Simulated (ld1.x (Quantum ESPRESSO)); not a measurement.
How hard is this hydrogen RRKJ potential?

| Item | Value |
| --- | --- |
| Element | H (Z = 1) |
| Generator | ld1.x (Quantum ESPRESSO) 7.5 |
| Type | norm-conserving RRKJ (Kleinman–Bylander form) |
| Functional | LDA (PZ) |
| Relativity | scalar-relativistic |
| Frozen core | none |
| Valence charge | 1 |
| Reference configuration | 1s1 |
| Partial waves | 2p channel at 0.25 Ry: rc 1.50 bohr; 1s (bound): rc 1.45 bohr |
| Local potential | the s channel |
| Core correction | none |

The pseudo-atom Hamiltonian at the reference potential is diagonalised in spherical Bessel functions j_l(qr) that vanish at 20 bohr, with q² up to the cutoff. All-electron valence levels (Ry): 1s -0.4673.

Problem. How do the lowest levels (Ry) of each channel move with the cutoff, and are there ghosts?

Solution.

| cutoff (Ry) | p #1 | p #2 | s #1 | s #2 | d #1 | f #1 | Σ f·Δε (mRy) |
| --- | --- | --- | --- | --- | --- | --- | --- |
| 8 | 0.0306 | 0.1007 | -0.4251 | 0.0144 | 0.0775 | 0.1194 | 42.2 |
| 10 | 0.0305 | 0.1007 | -0.4384 | 0.0137 | 0.0775 | 0.1194 | 28.9 |
| 12 | 0.0305 | 0.1007 | -0.4483 | 0.0133 | 0.0775 | 0.1194 | 19.0 |
| 15 | 0.0305 | 0.1007 | -0.4553 | 0.0129 | 0.0775 | 0.1194 | 12.0 |
| 18 | 0.0305 | 0.1007 | -0.4619 | 0.0126 | 0.0775 | 0.1194 | 5.4 |
| 21 | 0.0305 | 0.1007 | -0.4644 | 0.0125 | 0.0775 | 0.1194 | 2.9 |
| 25 | 0.0305 | 0.1007 | -0.4659 | 0.0124 | 0.0775 | 0.1194 | 1.5 |
| 30 | 0.0305 | 0.1007 | -0.4669 | 0.0124 | 0.0775 | 0.1194 | 0.5 |
| 35 | 0.0305 | 0.1007 | -0.4671 | 0.0124 | 0.0775 | 0.1194 | 0.2 |
| 40 | 0.0305 | 0.1007 | -0.4672 | 0.0124 | 0.0775 | 0.1194 | 0.2 |
| 400 | 0.0305 | 0.1007 | -0.4673 | 0.0124 | 0.0775 | 0.1194 | 0.0 |

Result: no extra level below or beside the all-electron valence levels (p, s, d, f tested); 10 mRy is reached at 18 Ry and 1 mRy at 30 Ry.

Cost: the calculation behind this took 0.3 s of wall time on one thread (processor not recorded).
